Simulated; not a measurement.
Consider the substitution at a C–C bond: `ClCC=[Se]` + `CBN` → `CBNC=[Se]` + `CCl`.

Gas-phase electronic energies from the program, PBE0-D4/def2-TZVP geometries. CCSD(T)/CBS adds triple-zeta CCSD(T) − MP2 to the extrapolated MP2 energy (def2 sets, frozen cores). This one scheme is used for every species. Functionals use def2-TZVPP. For Se outer-core shells are correlated without core-valence functions, which leaves a few kJ/mol of doubt a bond. Scalar relativity is left out up to krypton. Each species was taken in one conformer, which may not be the lowest.

```json
{"level": "r2SCAN-D4", "ΔE (kJ/mol)": "-36.8", "difference from CCSD(T)/CBS": "-14.4"}
{"level": "CAM-B3LYP-D4", "ΔE (kJ/mol)": "-32.6", "difference from CCSD(T)/CBS": "-10.2"}
{"level": "ωB97M-V", "ΔE (kJ/mol)": "-28.1", "difference from CCSD(T)/CBS": "-5.7"}
{"level": "PBE-QIDH", "ΔE (kJ/mol)": "-30.9", "difference from CCSD(T)/CBS": "-8.5"}
{"level": "PBE", "ΔE (kJ/mol)": "-33.6", "difference from CCSD(T)/CBS": "-11.2"}
{"level": "r2SCAN", "ΔE (kJ/mol)": "-36.3", "difference from CCSD(T)/CBS": "-13.9"}
{"level": "SCS-MP2/def2-TZVPP", "ΔE (kJ/mol)": "-20.4", "difference from CCSD(T)/CBS": "2.0"}
{"level": "CCSD/def2-TZVPP", "ΔE (kJ/mol)": "-23.2", "difference from CCSD(T)/CBS": "-0.8"}
{"level": "SCS-MP2/def2-QZVPP", "ΔE (kJ/mol)": "-20.4", "difference from CCSD(T)/CBS": "2.0"}
{"level": "CCSD/CBS(def2)", "ΔE (kJ/mol)": "-23.0", "difference from CCSD(T)/CBS": "-0.6"}
{"level": "CCSD(T)/CBS", "ΔE (kJ/mol)": "-22.4", "difference from CCSD(T)/CBS": "0"}
```

Largest T1 diagnostic among the species: 0.017.

Leaving LDA and LC-ωPBE aside and taking each functional with its dispersion term where it has one, the values spread over 8.7 kJ/mol, from r2SCAN-D4 to ωB97M-V. In def2-TZVPP, CCSD(T) changes the Hartree–Fock value by +16.8 kJ/mol (the triples alone add +0.6 kJ/mol) and MP2 changes it by +18.3 kJ/mol.

CCSD(T)/CBS has its own doubt, a few kJ/mol and more with outer-core shells, so smaller differences from it don't rank the levels.

Wall times of runs on species here (5 to 11 atoms): PBE0-D4/def2-TZVPP single point (4 runs), 1.3 to 4.2 s each; B3LYP-D4/def2-TZVPP single point (4 runs), 1.8 to 6 s each; LC-wPBE/def2-TZVPP single point (2 runs), 3.6 to 13 s each; PBE0-D4/def2-TZVP relaxation (4 runs), 6.5 to 42 s each; MP2/def2-QZVPP single point (3 runs), 12 to 32 s each; PBE0-D4/def2-TZVP vibrational analysis (4 runs), 16 s to 7.5 min each. They ran on 2 to 4 threads of Arm Neoverse V1 or Arm Neoverse V2 (where recorded). Some hosts were shared, and the program was a development build.
